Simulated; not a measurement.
C2H6GeS (`S=C[CH2][GeH3]`). Total charge 0; spin multiplicity 1.

Z-matrix (Å, degrees):
```
C
C 1 1.466
Ge 1 1.989 2 108.5
H 1 1.093 2 112.0 3 -116.8
H 1 1.090 2 112.1 3 117.8
S 2 1.616 1 126.3 3 -96.7
H 2 1.094 1 114.7 3 80.8
H 3 1.537 1 108.3 2 -174.5
H 3 1.533 1 108.3 2 65.2
H 3 1.536 1 109.2 2 -55.0
```

What are the harmonic wavenumbers in cm⁻¹ at PBE0-D4/def2-TZVP (finite differences of forces, unscaled)? (An estimate is asked.)

The program gave: 70, 115, 227, 383, 506, 527, 590, 810, 823, 877, 879, 890, 963, 1111, 1146, 1186, 1391, 1453, 2155, 2165, 2183, 3069, 3078, 3150.

Is this a minimum?

Yes, all 24 modes are real.

Give the ideal-gas thermochemistry at 298.15 K and 1 bar (rigid rotor, harmonic oscillator; point group C1, symmetry number 1).

Zero-point energy 177.9 kJ/mol; H(298) − E = 196.7 kJ/mol; entropy 338.8 J/(mol·K), of which translation 170.0, rotation 113.9, vibration 54.9; G(298) − E = 95.7 kJ/mol. Modes under 100 cm⁻¹ are hindered rotations or soft bends, so the harmonic entropy is rough.

And at 400, 500, 600, 800 and 1000 K?


| T (K) | H − E (kJ/mol) | S (J/mol/K) | G − E (kJ/mol) |
| --- | --- | --- | --- |
| 400 | 207.5 | 369.9 | 59.6 |
| 500 | 220.1 | 397.9 | 21.2 |
| 600 | 234.2 | 423.5 | -19.9 |
| 800 | 265.9 | 469.0 | -109.3 |
| 1000 | 301.2 | 508.3 | -207.1 |

Wall-clock times of runs on this molecule (10 atoms): PBE0-D4/def2-TZVP relaxation, 41 s; PBE0-D4/def2-TZVP vibrational analysis, 2 min. They ran on 4 threads of Arm Neoverse N1 (where recorded). Some hosts were shared, and the program was a development build.
